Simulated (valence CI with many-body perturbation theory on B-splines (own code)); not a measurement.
Rf22+ in brief

Level of theory: configuration interaction combined with many-body perturbation theory (CI+MBPT): four valence electrons over a frozen Dirac-Fock core [Xe] 4f14 5d10, a basis of 8 s, 8 p, 9 d, 9 f, 6 g, 3 h, 2 i functions for each j, with the one-electron correlation potential Σ1, the two-electron term Σ2, the three-electron term Σ3, Breit, model QED; selected CI, second order for the rest (own B-spline code, finite nucleus).

No measured levels were compared; by estimate terms of the open shell hold to a few per cent of their energy, and close levels can change places; configurations with another count of f electrons can be misplaced by thousands of cm⁻¹. Core correlation moves these levels by up to 15000 cm⁻¹, and in measured spectra 5 to 20 % of such shifts remained as error; rates that hang on mixing are uncertain with them. The start configuration was taken from a lighter ion of the sequence.

Levels are named by their leading jj configuration (3d3/2^4 stands for four electrons in 3d with j = 3/2), which in mixed levels can hold well under half, so a name can repeat and another be missing.

Rates and lifetimes use the calculated energies. Strong lines usually hold to 10 to 20 %, long lifetimes can be off by a factor of two.

What is the ground level?

(5f5/2^2 6s^2) J=4, composition 82 % 5f2 6s2 3H + 16 % 5f2 6s2 1G, g = 0.837.

Where does the other parity begin?

At (5f5/2^3 6s) J=4, 87660 cm⁻¹.

Name the longest-lived excited levels whose lifetime is computed, and their main decay.

(5f5/2^2 6s^2) J=2 at 12007 cm⁻¹ lives 809 s, mostly by E2 to (5f5/2^2 6s^2) J=4; (5f5/2^2 6s^2) J=0 at 46004 cm⁻¹ lives 1.18 s, mostly by E2 to (5f5/2^2 6s^2) J=2; (5f5/2^2 5f7/2 6s) J=8 at 150980 cm⁻¹ lives 22.0 ms, mostly by M1 to (5f5/2^2 5f7/2 6s) J=7.

How well does LS coupling describe the low levels?

Among the lowest 20 levels the leading LS term, summed over configurations, holds 65 % on average. For single configurations the figures are 64 % in LS and 89 % in jj coupling. Terms mix most in the J = 2 level at 115390 cm⁻¹, where the leading one holds 34 %.

What is the ionisation energy?

506.71 eV.

Timing: the run behind this took 7.4 min on one thread of Arm Neoverse V1. The host was shared, so the time is rough.
